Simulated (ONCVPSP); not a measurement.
## Al ONCV: all-electron and pseudo phase curves

Al (Z = 13), optimised norm-conserving Vanderbilt (ONCV), made with ONCVPSP 4.0.1 (LDA (Perdew-Wang 92), scalar-relativistic). Core [Ne], reference 3s1 3p2. Waves: 3s: rc 1.60 bohr, ncon 3, nbas 7, qcut 3.8 1/bohr, 2 projectors, debl 2.9 Ha; 3p: rc 1.75 bohr, ncon 4, nbas 9, qcut 4 1/bohr, 1 projector; d scattering state at 0.12 Ha: rc 1.70 bohr, ncon 5, nbas 8, qcut 6.1 1/bohr, 1 projector. Local part: polynomial inside 1.10 bohr (lpopt 5, dvloc0 4 Ha). Core correction: Teter function, fcfact 4.25, rcfact 1.8.

The phase is arctan(r·R′/R) of the radial function R(r), unwrapped; energies in Ha, scanned from -2 to 5 Ha. A pole is an energy at which the radial function vanishes at the test radius. The pseudo phase is shifted by a multiple of π to meet the all-electron one at the reference energy, and phase errors are pseudo minus all-electron; the curves can meet again beyond the range given. Levels narrower than the energy grid can be missing from the lists of poles.

```
channel  radius (bohr)  reference energy (Ha)  poles, all-electron  poles, pseudo  unbroken range about the reference energy with phases within 0.05 rad  phase error 1 Ha above the reference energy (rad)
      s           1.62                  -0.32                 3.36           3.32                                                              below 4.3                                             -0.003
      p           1.77                  -0.13                 2.73           1.96                                                            -1.7 to 0.9                                             -0.047
      d           1.73                   0.12                 2.70           2.76                                                              below 4.0                                             +0.002
```

Note: no bound ghost flagged; GHOST(+) flagged for s at 135.7 eV.

Phases in the s channel:

| E (Ha) | all-electron | pseudo |
| --- | --- | --- |
| -1.98 | 1.051 | 1.033 |
| -1.62 | 0.943 | 0.929 |
| -1.26 | 0.779 | 0.770 |
| -0.90 | 0.517 | 0.512 |
| -0.54 | 0.107 | 0.106 |
| -0.18 | -0.389 | -0.389 |
| 0.18 | -0.787 | -0.789 |
| 0.54 | -1.040 | -1.042 |
| 0.90 | -1.197 | -1.200 |
| 1.26 | -1.302 | -1.304 |
| 1.62 | -1.376 | -1.377 |
| 1.98 | -1.432 | -1.433 |
| 2.34 | -1.477 | -1.477 |
| 2.70 | -1.514 | -1.514 |
| 3.06 | -1.546 | -1.547 |
| 3.42 | -1.576 | -1.579 |
| 3.78 | -1.604 | -1.615 |
| 4.14 | -1.632 | -1.665 |
| 4.50 | -1.661 | -1.792 |
| 4.86 | -1.692 | -4.218 |

Time and hardware: the ONCVPSP run behind this took 2.3 s of wall time on one thread (processor not recorded).
